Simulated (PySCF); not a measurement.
C4H6F3Si2 (doublet state).
Geometry (GFN2-xTB, Å), atoms numbered from 1 in this order:
```xyz
15
C4H6F3Si2 angstrom
C     -3.988   -0.582    0.147
C     -2.951    0.021    0.222
Si    -1.349    0.943    0.332
C      0.027   -0.292   -0.151
Si     1.754    0.451   -0.142
F      2.107    1.024    1.322
C      2.989   -0.944   -0.358
F      2.766   -1.962   -1.193
F      4.307   -0.769   -0.258
H     -4.896   -1.110    0.083
H     -1.381    2.052   -0.630
H     -1.161    1.418    1.704
H     -0.195   -0.700   -1.136
H     -0.008   -1.136    0.540
H      1.974    1.594   -1.019
```

The hyperfine couplings belong to this conformer and change with its torsions.

As a line formula: `C#C[SiH2]C[Si@@H](F)[C](F)F` [radical].

The calculation used UKS B3LYP, pcH-1 on C F H Si, non-relativistic, mean-field spin-orbit, GIAO in PySCF. One conformer (not necessarily the lowest) at the GFN2-xTB geometry, without solvent, vibrations or thermal averaging. Couplings are sensitive to structure, and on GFN2-xTB geometries they can be far from those on DFT ones. No stability test was run, so a lower SCF solution isn't excluded.

(1) Where do the isotropic ENDOR lines of F8/F9, F6, H15, H13 and H11 fall at 3338.3 mT, to first order?

(2) Which pairs are centred on the nuclear Larmor frequency, and which on half the coupling?

## Answers

(1) For S = 1/2 in fast tumbling each set of equivalent nuclei gives two lines, ν± = |νn ± a/2| to first order, with νn = g_N μN B/h and μN/h = 7.62259 MHz/T.

```csv
nuclei,isotope,g_N,νn (MHz),a_iso (MHz),lower line (MHz),upper line (MHz)
F8/F9,19F,5.2577,133.79,159.00,54.29,213.29
F6,19F,5.2577,133.79,37.97,114.81,152.78
H15,1H,5.5857,142.14,55.05,114.61,169.66
H13,1H,5.5857,142.14,2.80,140.74,143.53
H11,1H,5.5857,142.14,0.83,141.72,142.55
```

(2) Centred on νn, since |a| < 2νn: F8/F9, F6, H15, H13 and H11. No pair has |a| > 2νn.

Means are taken over nuclei equivalent by connectivity, which assumes that they swap fast.

Largest spin populations (Mulliken): C7 (+0.81), F8 (+0.06) and F9 (+0.06). C7 is the only atom above +0.15. The angles at C7 add up to 353.1°, so it is slightly pyramidal.

Time and hardware: the PySCF run behind this (15 atoms in its input) needed 2.4 min (wall time) on one thread of Arm Neoverse V2, with a peak memory of 1.1 GiB. The host was shared with other jobs.
